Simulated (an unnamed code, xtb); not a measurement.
Stretching the Se3–H4 bond in H2SeZn (SMILES [ZnH][SeH]) (multiplicity 1 held, fragments rigid). Energies count from the point at 1.474 Å.
Geometry at that point (charge 0, multiplicity 1):
```xyz
4

Zn    -0.70919    -0.50984    -0.82880
H     -1.61369    -1.16460    -1.88282
Se     0.65396     0.50525     0.74073
H      0.65501    -0.71868     1.56184
```

Restricted levels (R-, RO-) in cc, def2 and unpolarised 6-31G sets keep to the state of the molecule at rest. U- levels take the lowest unrestricted solution at each point, which mixes spins at long bonds. Active spaces are followed from a long bond inwards. Curves can end on different states.

Correlated levels freeze the cores. Filled d and f shells under p-block atoms count as core.

Programs: the unnamed code with Gaussian orbitals; xtb for the GFN methods.  The GFN methods have no spin term and hold the electronic entropy of 300 K.

```json
[
 {"level": "GFN2-xTB", "energy at R = 4.716 Å (kcal/mol)": "83.10"},
 {"level": "R-HF/def2-SVP", "energy at R = 4.716 Å (kcal/mol)": "173.36"},
 {"level": "R-SCS-MP2/def2-SVP", "energy at R = 4.716 Å (kcal/mol)": "82.44"},
 {"level": "R-CCSD/def2-SVP", "energy at R = 4.716 Å (kcal/mol)": "90.16"},
 {"level": "U-CCSD(T)/def2-SVP", "energy at R = 4.716 Å (kcal/mol)": "79.53"},
 {"level": "R-CCSDT(Q)/def2-SVP", "energy at R = 4.716 Å (kcal/mol)": "79.19"},
 {"level": "SC-NEVPT2 on CASSCF(4,3)/def2-SVP", "energy at R = 4.716 Å (kcal/mol)": "?"},
 {"level": "FIC-NEVPT4(SD) on CASSCF(4,3)/def2-SVP", "energy at R = 4.716 Å (kcal/mol)": "78.90"},
 {"level": "FIC-MRCISD+Q on CASSCF(4,3)/def2-SVP", "energy at R = 4.716 Å (kcal/mol)": "79.30"}
]
```

At this long bond restricted CCSD, built on a closed-shell determinant, ends too high (90.16 kcal/mol, against 79.30 from FIC-MRCISD+Q), and R-HF far higher still: this is a failure of these methods and not the bond's true energy.

What belongs in the gaps?


- SC-NEVPT2 on CASSCF(4,3)/def2-SVP, energy at R = 4.716 Å (kcal/mol): 76.79

Doubts at one or more of the structures used: a restricted determinant that unrestricted orbitals would lower (R-HF/def2-SVP, R-SCS-MP2/def2-SVP, R-CCSD/def2-SVP, R-CCSDT(Q)/def2-SVP); other coupled-cluster roots lie near (R-CCSD/def2-SVP, R-CCSDT(Q)/def2-SVP); a spin-contaminated determinant (U-CCSD(T)/def2-SVP); active orbitals that take no part (SC-NEVPT2 on CASSCF(4,3)/def2-SVP, FIC-NEVPT4(SD) on CASSCF(4,3)/def2-SVP, FIC-MRCISD+Q on CASSCF(4,3)/def2-SVP).
